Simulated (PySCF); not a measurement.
Substituent chemical shifts

Parent skeleton `[F:1][CH:2]1[SiH2:3][CH2:4][CH2:5][SiH2:6][SiH2:7]1`; one hydrogen on atom 4 is replaced by X. Hydrogens on one atom are averaged.

[PySCF 2.14: σ from GIAO-PBE0/pcSseg-1; coordinates at the GFN2-xTB level; no solvent model; one computed conformer; no relativistic terms]

Chemical shifts δ = σref − σ; CFCl3 for 19F (σ = 170.95 ppm); TMS for 13C (σ = 186.93 ppm) and 29Si (σ = 349.16 ppm) and 1H (σ = 31.72 ppm), all at this level.

Task: Give δ (ppm) for X = ethynyl, OSiH3, CN, C2H5, CHF2.

Result: 
```csv
X,SMILES,F1,C2,Si3,C4,C5,Si6,Si7,H(C2),H(Si3)
ethynyl,C#C[C@@H]1C[SiH2][SiH2][C@@H](F)[SiH2]1,-290.2,82.7,-35.9,10.5,17.0,-79.2,-80.9,5.61,4.33
OSiH3,F[C@@H]1[SiH2][SiH2]C[C@@H](O[SiH3])[SiH2]1,-294.4,79.3,-43.2,66.3,19.0,-83.5,-76.0,5.77,4.40
CN,N#C[C@@H]1C[SiH2][SiH2][C@@H](F)[SiH2]1,-289.7,82.0,-35.2,6.9,14.0,-77.3,-79.7,5.66,4.44
C2H5,CC[C@@H]1C[SiH2][SiH2][C@@H](F)[SiH2]1,-291.0,82.3,-37.7,21.8,15.1,-77.7,-81.0,5.70,4.25
CHF2,FC(F)[C@@H]1C[SiH2][SiH2][C@@H](F)[SiH2]1,-282.2,79.1,-45.7,33.0,8.9,-77.8,-74.0,5.64,4.46
```

Task: Which position responds most, and to which substituents?

Result: C4: from 6.9 ppm with CN to 66.3 ppm with OSiH3.

Unscaled 19F shifts against computed CFCl3 carry errors that often reach 10 to 50 ppm.

Run times: 5 timed runs behind this (PBE0/pcSseg-1 NMR shielding; inputs of 19 to 24 atoms) took 61 s to 2 min of wall time each (median 99 s), on one thread of various Arm Neoverse processors. The hosts were shared, so the times are rough.
